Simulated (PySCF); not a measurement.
# What settings do to a single point of Hf2O2(CH3)4

The sound run of Hf2O2(CH3)4 (singlet) uses PySCF 2.14.0, RKS PBE0, Hf def2-SVP with ECP60, O def2-SVP, C def2-SVP, H def2-SVP; non-relativistic Hamiltonian with scalar-relativistic core potentials where named; density fitting; no spin-orbit coupling, grid (50, 194), threshold 1e-8 Eh and 55 cycles, at the relaxed geometry:

```xyz
20

Hf    0.0000    0.0000    1.4841
Hf    0.0000    0.0000   -1.4835
O     1.2940    0.0066    0.0010
O    -1.2940   -0.0066    0.0010
C    -0.0093    1.8746    2.7116
H    -0.0117    2.8028    2.1134
H    -0.8968    1.9199    3.3721
H     0.8759    1.9262    3.3746
C     0.0093   -1.8746    2.7116
H     0.0117   -2.8028    2.1134
H     0.8968   -1.9199    3.3721
H    -0.8759   -1.9262    3.3746
C    -0.0019    1.8772   -2.7075
H    -0.2486    1.6540   -3.7639
H    -0.7343    2.6284   -2.3607
H     0.9841    2.3783   -2.7118
C     0.0019   -1.8772   -2.7075
H     0.2486   -1.6540   -3.7639
H     0.7343   -2.6284   -2.3607
H    -0.9841   -2.3783   -2.7118
```

There Hf1 has a Mulliken charge of 1.27 e and the dipole about the centre of mass is 0.02 D. Each run below changes one thing and starts from free metal ions and neutral atoms unless it says otherwise; with 55 cycles, smearing, a level shift and second-order steps follow where DIIS fails, and their cycles count. Energy shifts count from the sound run.

```csv
change,outcome,cycles,energy shift (eV),largest force component (eV/Å),charge on Hf1 (e),dipole about the centre of mass (D)
"charge changed by -3, spin kept, limit 87 cycles",refused,–,–,–,–,–
```

(1) One further run converged with energy shift (eV) 1.31, largest force component (eV/Å) 2.53, charge on Hf1 (e) 1.33, dipole about the centre of mass (D) 0.02. Which change was it?
A. all coordinates × 1.05
B. grid (99, 590)
C. start from the bare core Hamiltonian, limit 78 cycles

(2) And the other changes listed?

Forces carry noise of the integration grid, about 0.01 to 0.03 eV/Å.

No frequency check is given that shows the relaxed geometry to be a minimum, and it was reached by following one of several unstable modes of a saddle point.

## Answers

(1) A.

(2) 
```json
{"change": "start from the bare core Hamiltonian, limit 78 cycles", "outcome": "converged", "cycles": "15", "energy shift (eV)": "0.0000", "largest force component (eV/Å)": "0.01", "charge on Hf1 (e)": "1.27", "dipole about the centre of mass (D)": "0.02"}
{"change": "grid (99, 590)", "outcome": "converged", "cycles": "10", "energy shift (eV)": "-0.0009", "largest force component (eV/Å)": "0.01", "charge on Hf1 (e)": "1.27", "dipole about the centre of mass (D)": "0.02"}
```

Cost: 5 of the runs behind this (PySCF; inputs of 20 atoms) took 18 to 83 s of wall time each (median 29 s), on 4 threads of Arm Neoverse V1. The hosts were shared with other jobs.
